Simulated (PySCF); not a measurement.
Work out the structure from these simulated measurements.

Elements present: C, Cl, H and N. Monoisotopic mass: 114.9937 u.

* Rotational structure: rotational constants A, B, C: 6.330, 1.753, 1.373 GHz [GFN2-xTB]
* 1H NMR: chemical shifts (computed TMS as zero) by class: 9.51 (1 H), 8.50 (1 H) ppm [GIAO PBE0/pcSseg-1]
* XPS: Cl2p3/2 206.9, C1s 292.2, C1s 292.9, C1s 294.3, N1s 406.1, N1s 406.3, N1s 406.7, Cl1s 2829.5 eV [ΔSCF SCAN, pcX-2 on the ionised atom, pcseg-1 elsewhere, spin-free X2C, 2p3/2 from a spin–orbit splitting computed afterwards within the 2p shell]
* Triplet: lowest triplet excitation (Tamm–Dancoff): 2.45 eV [TDA CAM-B3LYP/def2-SVPD]
* 13C NMR: chemical shifts (computed TMS as zero) by class: 176.9 (1 C), 154.2 (1 C), 153.8 (1 C) ppm [GIAO PBE0/pcSseg-1]
* Dipole: 3.43 D [CAM-B3LYP/def2-SVPD]

Gas-phase values; electronic properties from PySCF, density fitting. Levels stand in brackets. Geometry: GFN2-xTB; no solvent, vibrations or thermal averaging. NMR classes are plain means over equivalent atoms (diastereotopic ones count apart unless rotation or inversion swaps them), as if these changed places fast.

**Question.** Which formula fits the mass and the elements?

**Answer.** C3H2ClN3 (calculated 114.9937). No other formula that holds each of these elements comes within 0.0003 u with a fitting electron parity and a possible valence count.

**Question.** What is the compound? Reason from the data.

**Answer.** Numbering: `[Cl:1][c:2]1[n:3][cH:4][cH:5][n:6][n:7]1`. Its formula, C3H2ClN3, gives 4 degrees of unsaturation: 1 ring and 3 π bonds in the structure found (Kekulé form). 3 carbons fall into 3 classes; from least to most shielded: aromatic C–Cl carbon [C2] (176.9 ppm), aromatic CH next to a ring nitrogen [C5] (154.2 ppm), aromatic CH next to a ring nitrogen [C4] (153.8 ppm). Hydrogen classes from least to most shielded: 1 H on an aromatic CH next to a ring nitrogen, C5 (9.51 ppm), 1 H on an aromatic CH next to a ring nitrogen, C4 (8.50 ppm). The core levels belong to: Cl2p3/2 206.9 eV, aryl chlorine [Cl1]; C1s 292.2 eV, aromatic CH next to a ring nitrogen [C5]; C1s 292.9 eV, aromatic CH next to a ring nitrogen [C4]; C1s 294.3 eV, aromatic C–Cl carbon [C2]; N1s 406.1 eV, pyridine-type nitrogen [N3]; N1s 406.3 eV, pyridine-type nitrogen [N7]; N1s 406.7 eV, pyridine-type nitrogen [N6]; Cl1s 2829.5 eV, aryl chlorine [Cl1]. The hole state at 294.3 eV has ⟨S²⟩ = 0.83 against 0.75, so that value is less sure. The hole state at 292.9 eV has ⟨S²⟩ = 0.83 against 0.75, so that value is less sure. The optimised geometry has point group Cs and is an asymmetric top. Structure: `Clc1nccnn1`. Computed isomers that give other values at the same levels: `Clc1cnnnc1` (13C chemical shifts (computed TMS as zero) by class: 153.9 (2 C), 148.6 (1 C) ppm); `Clc1ccnnn1` (13C chemical shifts (computed TMS as zero) by class: 170.9 (1 C), 153.0 (1 C), 125.3 (1 C) ppm). The assignments are read from this structure; whether some other isomer fits the data as well wasn't checked.

Cost: 5 timed runs behind this (inputs of 9 atoms) took 9.2 to 96 s of wall time each (median 20 s), on one thread of various Arm Neoverse processors. For example: PBE0/pcSseg-1 NMR shielding (3 runs), 9.2 to 20 s each; TDDFT CAM-B3LYP/def2-SVPD, 33 s. Each time covers all that its run computed. The hosts were shared with other jobs.
